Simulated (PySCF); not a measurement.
# Finite-field polarisability of He (helium, neutral)

1s2, closed-shell 1S. All numbers are calculated (PySCF 2.14, no relativity, point nucleus, in aug-cc-pV5Z). Frozen: nothing. Energy changes in a uniform field (μhartree):

```csv
axis,F (au),HF,MP2,CCSD,CCSD(T)
x,0.012,-95.154,-97.917,-99.605,-99.605
x,0.024,-380.915,-392.002,-398.777,-398.777
```

(1) Derive α along x at CCSD(T) from the two fields.

(2) And the mean polarisability at each level?

Results:

(1) With ΔE = −αF²/2 − γF⁴/24, α = −(16 ΔE(F) − ΔE(2F))/(6F²) = 1.383 bohr³.

(2) HF 1.321, MP2 1.360, CCSD 1.383, CCSD(T) 1.383 bohr³. Reference: 1.384 bohr³ (recommended; Schwerdtfeger and Nagle, table of static dipole polarizabilities (2023 update)).
